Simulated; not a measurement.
Reactions of `O[SiH2]C#C[SiH2]F`.

Isolated molecules relaxed with PBE0-D4/def2-TZVP; ΔE leaves out vibrations. CBS: MP2 limit from def2 TZ/QZ plus the TZ coupled-cluster correction, frozen cores. This one scheme is used for every species, atoms too. For atomizations the MP2-based limit and the directly extrapolated one differ by several kJ/mol either way, and by 10 to 25 for some Ge, Se and Sn compounds, so smaller differences from it don't rank the levels. Open shells (•) are unrestricted, without spin–orbit coupling. Spin–orbit coupling would lower the free atoms: a little for C, F, O, Si. Bonds to Ge are less sure, by a few kJ/mol each and by 10 to 20 or more in all where they break to atoms, as the def2 sets lack core-valence functions. Scalar relativity is left out up to krypton. Each species was taken in one conformer, which may not be the lowest.

Order these by ΔE at CCSD(T)/CBS, lowest first. (Estimate.)
A. `O[SiH2]C#C[SiH2]F` → `C#C[SiH2]O` + `F[SiH]`
B. `O[SiH2]C#C[SiH2]F` + `[CH3][AlH][OH]` → `[CH3][AlH][O][SiH2]O` + `C#C[SiH2]F`
C. `O[SiH2]C#C[SiH2]F` + `NBO` → `NB(O)[SiH2]F` + `C#C[SiH2]O`
D. `O[SiH2]C#C[SiH2]F` + `N[SiH2][AlH2]` → `O[SiH2]N[SiH2][AlH2]` + `C#C[SiH2]F`
E. `O[SiH2]C#C[SiH2]F` → 2 C• + F• + 5 H• + O• + 2 Si•
F. `O[SiH2]C#C[SiH2]F` + GeH₄ → `F[SiH2]C#[C][GeH3]` + `O[SiH3]`

B (-22.2 kcal/mol), D (-8.7 kcal/mol), F (+6.0 kcal/mol), C (+15.6 kcal/mol), A (+58.1 kcal/mol), E (+1042.3 kcal/mol).

Largest T1 diagnostic: 0.015, for `F[SiH]`.

Wall times of runs on species here (3 to 13 atoms): PBE0-D4/def2-TZVP relaxation (13 runs), 2.5 s to 3.4 min each; PBE0-D4/def2-TZVP vibrational analysis (11 runs), 3.7 s to 9 min each. They ran on 2 to 4 threads of various AMD EPYC and Arm Neoverse processors (where recorded). Some hosts were shared, so the times are rough. The program was a development build.
